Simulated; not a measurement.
Gas-phase electronic energies from the program, PBE0-D4/def2-TZVP geometries. CBS: MP2 limit from def2 TZ/QZ plus the TZ coupled-cluster correction, frozen cores. Functionals use def2-TZVPP. Each species was taken in one conformer, which may not be the lowest.

Reaction (isomerisation): `B[SiH](F)CC` → `CB(C)[SiH2]F`

`B[SiH](F)CC`:

Z-matrix (Å, degrees):
```
Si
F 1 1.613
C 1 1.872 2 107.9
B 1 2.004 2 112.1 3 -124.5
H 1 1.495 2 106.0 3 117.0
C 3 1.527 1 113.4 2 55.2
H 3 1.096 1 108.8 2 -68.1
H 3 1.096 1 107.2 2 177.7
H 4 1.198 1 118.9 2 -179.5
H 4 1.195 1 123.9 2 0.3
H 6 1.093 3 111.3 1 60.3
H 6 1.093 3 111.4 1 -179.6
H 6 1.092 3 111.3 1 -59.5
```

`CB(C)[SiH2]F`:

```xyz
13

C     0.002   -1.644   -0.278
B    -0.143   -0.123    0.025
C    -1.471    0.461    0.603
Si    1.390    1.152   -0.305
F     2.630    0.444   -1.054
H     0.509   -2.060    0.609
H    -0.946   -2.181   -0.372
H     0.657   -1.886   -1.118
H    -2.046   -0.259    1.192
H    -1.387    1.400    1.155
H    -2.087    0.684   -0.284
H     0.976    2.310   -1.150
H     1.915    1.704    0.978
```

Q: Is it downhill or uphill in electronic energy at CCSD(T)/CBS, and by how much? (An estimate is asked.)

A: the program gave: Downhill: ΔE = -66.6 kJ/mol.

Q: What do these levels give: PBE-D4, r2SCAN-D4, PBE0-D4, CCSD/def2-TZVPP, HF/def2-QZVPP, HF/CBS(def2)? (Estimate.)

A: Computed: PBE-D4 -77.5, r2SCAN-D4 -76.3, PBE0-D4 -74.2, CCSD/def2-TZVPP -64.5, HF/def2-QZVPP -58.0, HF/CBS(def2) -58.0 kJ/mol.

Largest T1 diagnostic among the species: 0.011.

In def2-TZVPP, CCSD(T) changes the Hartree–Fock value by −7.6 kJ/mol (the triples alone add −1.2 kJ/mol) and MP2 changes it by −9.2 kJ/mol. From PBE to PBE0 (25 % exact exchange), in def2-TZVPP and without D4, ΔE moves by +3.4 kJ/mol.

Wall times of runs on species here (13 atoms): PBE-D4/def2-TZVPP single point (2 runs), 2.3 to 2.5 s each; PBE0-D4/def2-TZVPP single point (2 runs), 2.5 to 2.7 s each; r2SCAN-D4/def2-TZVPP single point (2 runs), 3.2 to 4.1 s each; PBE0-D4/def2-TZVP relaxation (2 runs), 27 to 30 s each; PBE0-D4/def2-TZVP vibrational analysis, 2.1 min; CCSD(T)/def2-TZVPP single point (2 runs), 2 to 3.1 min each. They ran on 4 threads of Arm Neoverse V2 or Intel Xeon Platinum 8488C. The hosts were shared, and the program was a development build.
